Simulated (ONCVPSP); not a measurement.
## Scattering properties, ONCV potential for hafnium

| Property | Result |
| --- | --- |
| Element | Hf (Z = 72) |
| Generator | ONCVPSP 4.0.1 |
| Type | optimised norm-conserving Vanderbilt (ONCV) |
| Functional | PBEsol |
| Relativity | scalar-relativistic |
| Frozen core | [Kr] 4d10 4f14 |
| Valence charge | 12 |
| Reference configuration | 5s2 5p6 5d2 6s1.75 (charge +0.25) |
| Partial waves | 5s+6s: rc 2.15 bohr, ncon 3, nbas 8, qcut 4.8 1/bohr, 2 projectors; 5p: rc 1.80 bohr, ncon 4, nbas 8, qcut 6.3 1/bohr, 3 projectors, debl 0.9 Ha; 5d: rc 2.90 bohr, ncon 3, nbas 7, qcut 4.6 1/bohr, 1 projector |
| Local potential | polynomial inside 1.15 bohr (lpopt 5, dvloc0 0 Ha) |
| Core correction | Teter function, fcfact 1.5, rcfact 1.7 |

In the p channel the program set the typed energies aside and used -1.367, 0.250, 1.150 Ha.

The phase is arctan(r·R′/R) of the radial function R(r), unwrapped; energies in Ha, scanned from -4 to 5 Ha. A pole is an energy at which the radial function vanishes at the test radius. The pseudo phase is shifted by a multiple of π to meet the all-electron one at the reference energy, and phase errors are pseudo minus all-electron; the curves can meet again beyond the range given. Levels narrower than the energy grid can be missing from the lists of poles.

Question: For each channel, where are the poles, and over which energies does the pseudopotential scatter like the atom?

Answer:

```csv
channel,radius (bohr),reference energy (Ha),"poles, all-electron","poles, pseudo",unbroken range about the reference energy with phases within 0.05 rad,phase error 1 Ha above the reference energy (rad)
s,2.18,-0.24,"-2.42, 2.87","-2.42, 0.97, 3.04",below 0.8,-0.041
p,1.82,-1.37,-0.61,-0.61,the whole range,+0.000
d,2.94,-0.16,"0.10, 2.58","0.10, 3.16",below 0.6,+0.241
```

Note: no bound ghost flagged; GHOST(+) flagged for s at 26.1 eV, p at 391.4 eV.

Phases in the p channel:

| E (Ha) | all-electron | pseudo |
| --- | --- | --- |
| -3.98 | 1.246 | 1.246 |
| -3.74 | 1.221 | 1.221 |
| -3.50 | 1.188 | 1.188 |
| -3.26 | 1.146 | 1.146 |
| -3.02 | 1.087 | 1.087 |
| -2.78 | 1.000 | 1.000 |
| -2.54 | 0.860 | 0.860 |
| -2.30 | 0.605 | 0.605 |
| -2.06 | 0.114 | 0.114 |
| -1.82 | -0.564 | -0.564 |
| -1.58 | -1.032 | -1.032 |
| -1.34 | -1.276 | -1.276 |
| -1.10 | -1.415 | -1.415 |
| -0.86 | -1.504 | -1.504 |
| -0.62 | -1.570 | -1.570 |
| -0.38 | -1.622 | -1.622 |
| -0.14 | -1.667 | -1.667 |
| 0.10 | -1.708 | -1.708 |
| 0.34 | -1.750 | -1.750 |
| 0.58 | -1.794 | -1.794 |
| 0.82 | -1.843 | -1.843 |
| 1.06 | -1.903 | -1.903 |
| 1.30 | -1.978 | -1.978 |
| 1.54 | -2.079 | -2.079 |
| 1.78 | -2.224 | -2.224 |
| 2.02 | -2.447 | -2.447 |
| 2.26 | -2.789 | -2.789 |
| 2.50 | -3.241 | -3.240 |
| 2.74 | -3.664 | -3.664 |
| 2.98 | -3.961 | -3.961 |
| 3.22 | -4.150 | -4.150 |
| 3.46 | -4.275 | -4.274 |
| 3.70 | -4.361 | -4.361 |
| 3.94 | -4.424 | -4.424 |
| 4.18 | -4.472 | -4.472 |
| 4.42 | -4.510 | -4.510 |
| 4.66 | -4.540 | -4.541 |
| 4.90 | -4.566 | -4.566 |

The ONCVPSP run behind this took 5 s on one thread (processor not recorded).
